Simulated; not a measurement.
Values are calculated unless marked as measured or tabulated.
Task: Rn III, 84 electrons, occupied as [Hg] 6p4. Level of theory: Dirac Kohn-Sham, PBEsol, spin-unpolarised, spherical densities, finite nucleus; open shells fill j = l - 1/2 first; Fermi nuclear charge, rms radius 5.6915 fm (a radial shooting solver on a logarithmic mesh with Libxc functionals). Some entries of the table are withheld. Estimate them.

orbital,occ.,eigenvalue (eV),r(max) (bohr)
1s1/2,2,-98342.10,0.009129
2s1/2,2,-17908.20,0.05367
2p1/2,2,-17242.09,0.03890
2p3/2,4,-14493.10,0.04708
3s1/2,2,-4405.737,0.1511
3p1/2,2,-4101.033,0.1404
3p3/2,4,-3479.361,0.1568
3d3/2,4,-2980.494,(1)
3d5/2,6,-2850.278,(2)
4s1/2,2,-1064.400,0.3381
4p1/2,2,-929.6983,0.3348
4p3/2,4,-773.3357,0.3675
4d3/2,4,-554.2919,0.3570
4d5/2,6,-525.1528,0.3667
4f5/2,6,-239.1243,0.3185
4f7/2,8,-232.0815,0.3229
5s1/2,2,-219.9183,0.7207
5p1/2,2,-170.9883,0.7487
5p3/2,4,-138.1959,0.8227
5d3/2,4,-67.8939,0.9205
5d5/2,6,-63.4475,0.9475
6s1/2,2,-40.0464,(3)
6p1/2,2,-27.9079,1.834
6p3/2,2,-23.5319,2.049

Result: 
(1) 3d3/2 r(max) (bohr): 0.1212
(2) 3d5/2 r(max) (bohr): 0.1257
(3) 6s1/2 r(max) (bohr): 1.633

Cost: the run behind this needed 0.25 s on one thread (processor not recorded).
